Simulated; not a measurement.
All-electron atom: At XXII in [Kr] 4d10 4f14 5s2 5p2 (the NIST ground configuration).

Calculated with a radial shooting solver on a logarithmic mesh with Libxc functionals: non-relativistic Kohn-Sham, TPSS, spin-polarised, spherical densities, point nucleus; open shells are filled with parallel spins first (spin-orbit coupling, left out, can overturn this in heavy ions); meta-GGA in the generalised Kohn-Sham scheme; relativity is left out, which matters for an element this heavy.

Energy parts (hartree):
| part | energy |
|---|---|
| total | -21104.6876 |
| kinetic | 21100.8413 |
| electron-nucleus | -48991.8519 |
| Hartree | 7151.4459 |
| exchange-correlation | -365.1229 |

Orbitals (lengths in bohr, moments of r in powers of bohr; <r^-3> diverges for s and p1/2):
orbital  occ.  eigenvalue (hartree)  <r^-3>      <r^2>      <r>
1s up       1             -3149.747       -  0.0004231  0.01780
1s down     1             -3149.730       -  0.0004231  0.01780
2s up       1             -550.6290       -   0.006539  0.07471
2s down     1             -550.6228       -   0.006538  0.07471
2p up       3             -531.6031   21950   0.004814  0.06308
2p down     3             -531.5899   21950   0.004814  0.06308
3s up       1             -147.0924       -    0.03988   0.1871
3s down     1             -147.0840       -    0.03988   0.1871
3p up       3             -137.9822    4881    0.03656   0.1779
3p down     3             -137.9702    4881    0.03656   0.1779
3d up       5             -121.0539   879.6    0.02790   0.1547
3d down     5             -121.0414   879.5    0.02790   0.1547
4s up       1             -47.39302       -     0.1833   0.4038
4s down     1             -47.37291       -     0.1831   0.4037
4p up       3             -43.30579    1216     0.1855   0.4048
4p down     3             -43.28292    1216     0.1853   0.4047
4d up       5             -35.75699   198.8     0.1877   0.4044
4d down     5             -35.73062   199.1     0.1873   0.4041
4f up       7             -25.45117   48.54     0.1850   0.3978
4f down     7             -25.42036   48.68     0.1840   0.3969
5s up       1             -21.20229       -     0.7041   0.7964
5s down     1             -20.99901       -     0.7036   0.7958
5p up       2             -19.55900   339.8     0.7498   0.8206
5p down     0             -19.35801   341.3     0.7506   0.8207

The highest occupied level is 5p up at -532.23 eV. For comparison, the ionisation energy in NIST's Atomic Spectra Database is 600 eV (theoretical). In exact Kohn-Sham theory the highest level is minus the ionisation energy, but local and semilocal functionals leave it too shallow, through self-interaction and a potential that decays too fast; potentials with the right tail come closer. The electron density at the nucleus is 4.422e+05 e/bohr^3. Virial ratio -V/T = 2.00018. Summed over all electrons, <r^2> = 9.465 bohr^2, which gives a Langevin (diamagnetic) susceptibility term of -7.5 x 10^-6 cm^3/mol.

Cost: the calculation behind this took 0.23 s on one thread (processor not recorded).
